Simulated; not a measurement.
The numbers below are computed, except where a source is named.
How relativity changes the ionisation of the einsteinium ion Es+ ([Rn] 5f11 7s1) to Es2+ ([Rn] 5f11). Spin-unpolarised spherical Kohn-Sham, BLYP, point nucleus unless stated (finite: rms radius 5.8505 fm), a radial shooting solver on a logarithmic mesh with Libxc functionals. A level marked "c x" has the speed of light scaled by that factor and shares open shells by 2j + 1; other Dirac levels either fill j = l - 1/2 first or share by 2j + 1.

level	E(Es+) (hartree)	E(Es2+) (hartree)	IE (eV)	HOMO	<r> HOMO (bohr)
non-rel.	-30550.5092	-30550.1267	10.407	7s	4.171
scalar-rel.	-33832.1772	-33831.7133	12.622	7s	3.527
scalar-rel., finite nucleus	-33795.6417	-33795.1788	12.595	7s	3.533
Dirac, 2j+1 shares	-34008.2645	-34007.8002	12.633	7s1/2	3.530
Dirac, low j first	-34008.3486	-34007.8847	12.622	7s1/2	3.532
Dirac, 2j+1 shares, finite nucleus	-33970.7712	-33970.3080	12.606	7s1/2	3.536
Dirac, c x 0.85	-36338.8998	-36338.3614	14.650	5f7/2	1.275
Dirac, c x 1.25	-32491.6233	-32491.1989	11.550	7s1/2	3.805
Dirac, c x 100	-30550.7634	-30550.3810	10.407	7s1/2	4.171

NIST Atomic Spectra Database: 12.2 eV (semi-empirical). The relativistic part of the total energy of Es+ is -3420 hartree (Dirac, 2j+1 shares, finite nucleus), 11 % of the non-relativistic value. Spin polarisation and multiplet splitting of open shells are left out at every level.

Beside tabulated values, note that relativity, absent from the non-relativistic runs, is large for the heavy elements, and spin-unpolarised runs miss the spin-polarisation part of the exchange energy of open shells, and scalar-relativistic runs lack spin-orbit coupling.

Run times: 18 timed runs behind this took 0.18 to 0.33 s of wall time each (median 0.23 s), on one thread (processor not recorded).
